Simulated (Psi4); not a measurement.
Here is a job for Psi4 on chloromethane in a triplet state, which is an excited state (the ground state is a closed-shell singlet).
```
memory 2 GB

molecule mol {
0 3
  C    -0.149500   -0.008000   -0.003900
  Cl    1.620700    0.086600    0.042100
  H    -0.435900   -0.647800   -0.832500
  H    -0.493700   -0.425300    0.937000
  H    -0.541500    0.994500   -0.142800
}

set basis 6-311++g**
set reference uhf

energy('scf')
print_variables()
```

### Question
What <S^2> does HF/6-311++G** in Psi4 give?

### Answer
2.013

### Question
Estimate the dipole moment that HF/6-311++G** returns for this input.

### Answer
0.33 D

### Question
What is the computed nuclear repulsion energy (HF/6-311++G**)?

### Answer
51.5765 Eh

### Question
What is the computed total energy (HF/6-311++G**)?

### Answer
-498.8817 Eh

### Question
What number of basis functions does HF/6-311++G** give?

### Answer
73

These values belong to the state on which the SCF converged, which isn't shown to be the lowest triplet.
